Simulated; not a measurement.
The numbers below are computed, except where a source is named.
Problem. Excited configurations of At I: one electron is placed in a higher orbital outside [Hg] 6p4. The ground configuration is [Hg] 6p5. Code: a radial shooting solver on a logarithmic mesh with Libxc functionals. Model: Dirac Kohn-Sham, BLYP, spin-unpolarised, spherical densities, finite nucleus; open shells fill j = l - 1/2 first; Fermi nuclear charge, rms radius 5.5391 fm. Excitation = E - E(ground); binding = E(ion) - E, where the ion is the core of charge +1; n* = 1/sqrt(2 binding) in atomic units, and the quantum defect is n - n*.

outer orbital  excitation (eV)  binding (eV)     n*  quantum defect  eigenvalue (eV)  <r> (bohr)
7s1/2                    5.650         3.664  1.927           5.073           -1.915       5.964
7p1/2                    6.959         2.354  2.404           4.596           -1.113       7.986
7f5/2                    8.811         0.503  5.201           1.799           -0.308       44.37

Estimate the row for 6d3/2.

Solution. excitation (eV) 7.360; binding (eV) 1.954; n* 2.639; quantum defect 3.361; eigenvalue (eV) -0.531; <r> (bohr) 7.558. The Delta-SCF ionisation energy is 9.313 eV (NIST Atomic Spectra Database: 9.318 eV, measured). Self-interaction in the functional shifts the binding energies and quantum defects, so they are the method's values and not measured ones. Spin polarisation and multiplet splitting are left out, so open shells lie too high by an amount that depends on their filling.

Beside tabulated values, note that spin-unpolarised runs miss the spin-polarisation part of the exchange energy of open shells.

Run times: 6 timed runs behind this took 0.22 to 0.35 s of wall time each (median 0.24 s), on one thread (processor not recorded).
